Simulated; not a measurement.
The same path of CH₆Ge (8 atoms, charge 0, multiplicity 1) was run twice with different band settings. Lost on the way: Ge1–H2, Ge1–C3. Made: H2–C3.

The calculation used RKS B3LYP-D4/def2-SVP.

Relaxed end points:

```xyz
8
Properties=species:S:1:pos:R:3
Ge 0.176 -0.028 0.360
H -0.263 -0.298 1.815
C 2.138 0.031 0.239
H 2.569 -0.929 0.559
H 2.451 0.229 -0.797
H 2.536 0.828 0.884
H -0.432 1.317 -0.096
H -0.385 -1.151 -0.540
```

```xyz
8
Properties=species:S:1:pos:R:3
Ge -0.888 -0.029 0.414
H 1.242 -0.128 1.272
C 2.156 -0.027 0.647
H 2.659 -1.003 0.632
H 1.916 0.286 -0.377
H 2.789 0.730 1.129
H -0.577 1.222 -0.535
H -0.507 -1.052 -0.757
```

Common settings: spring 5.0 eV/Å²; optimiser quadratic models (default); start path through a guess of the saddle point; force threshold 0.03 eV/Å; iteration limit 60; end points relaxed.

| run | movable images | climbing image |
| --- | --- | --- |
| 1 | 5 | yes |
| 2 | 8 | no |

Problem. What does each run give, and how far can it be trusted?

Solution. Run 1: converged after 17 iterations, highest image 2.617 eV above the first end. Neighbouring images differ by up to 1.3 eV, so the band resolves the path poorly. A vibrational analysis at the climbing image gives one clearly imaginary mode, 1135i cm⁻¹: a first-order saddle point.
Run 2: converged after 23 iterations, highest image 2.533 eV above the first end. No image climbed, so the highest image needn't sit at the top of the path.
The orbitals stay closed-shell, which can raise the energy where a bond breaks towards radicals; this wasn't checked here.

Wall-clock times: B3LYP-D4/def2-SVP relaxation (2 runs, 8 atoms), 12 to 32 s each; B3LYP-D4/def2-SVP vibrational analysis, 83 s; B3LYP-D4/def2-SVP path search (2 runs, 8 atoms), 3.4 to 7.2 min each. They ran on one thread of Arm Neoverse V2. Launch command: `dft run input.yaml --threads 1 --pin off --max-ram 2048MiB --backend cpu --events-out ev --progress --plain --runs-dir out`. Each time covers all that its run computed. The hosts were shared with other jobs. The program was a development build.
